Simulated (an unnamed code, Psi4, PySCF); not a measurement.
sulfolane (C4H8O2S), singlet, geometry from GFN2-xTB. Base run: CCSD(T)/STO-3G (PySCF).

The PySCF input:
```python
from pyscf import gto, scf, cc

mol = gto.M(
    atom='''
O     1.59952733    0.87545052   -0.67687010
S     0.60214094    0.39875339    0.24138734
O     0.78650253    0.70464053    1.63338603
C    -1.06639478    0.92788654   -0.29957718
C    -1.60702172   -0.31440064   -0.97277248
C    -1.15076282   -1.51187602   -0.13277313
C     0.35103521   -1.40161625    0.01280255
H    -1.61765612    1.19700565    0.59605374
H    -0.96068093    1.78115244   -0.95933744
H    -2.69436558   -0.28881279   -1.05393113
H    -1.18825946   -0.39722459   -1.97751409
H    -1.44273338   -2.45088175   -0.60455652
H    -1.61813355   -1.46124186    0.85248222
H     0.75341325   -1.91841049    0.87624760
H     0.88478642   -1.68233103   -0.88984786
''',
    basis='sto-3g',
    verbose=4,
)

mf = scf.RHF(mol)
mf.kernel()

mycc = cc.CCSD(mf)
mycc.kernel()
et = mycc.ccsd_t()
print('E(CCSD(T)) = %.10f' % (mycc.e_tot + et))
```

The same geometry, method and basis name were run in the unnamed code and Psi4 and PySCF, at each program's defaults and at the settings that a row names. The base is PySCF at its defaults. Differences at the defaults can come from grids, fitting, cores and function types together.

```
code and settings                                                                 ΔE vs base (mEh)  basis functions      E (Eh)  SCF cycles
--------------------------------------------------------------------------------  ----------------  ---------------  ----------  ----------
PySCF, defaults (exact integrals, spherical functions, all electrons correlated)             0.000               47  -695.20593          10
Psi4, defaults (exact integrals, spherical functions, all electrons correlated)              0.000               47  -695.20593          12
unnamed code, defaults (factorised integrals, spherical functions, frozen core)                    3.121               47  -695.20281           -
PySCF, frozen core                                                                           3.084               47  -695.20285          10
Psi4, exact integrals, spherical functions, frozen core                                      3.084               47  -695.20285          12
unnamed code, high accuracy, frozen core                                                           3.084               47  -695.20285           -
```
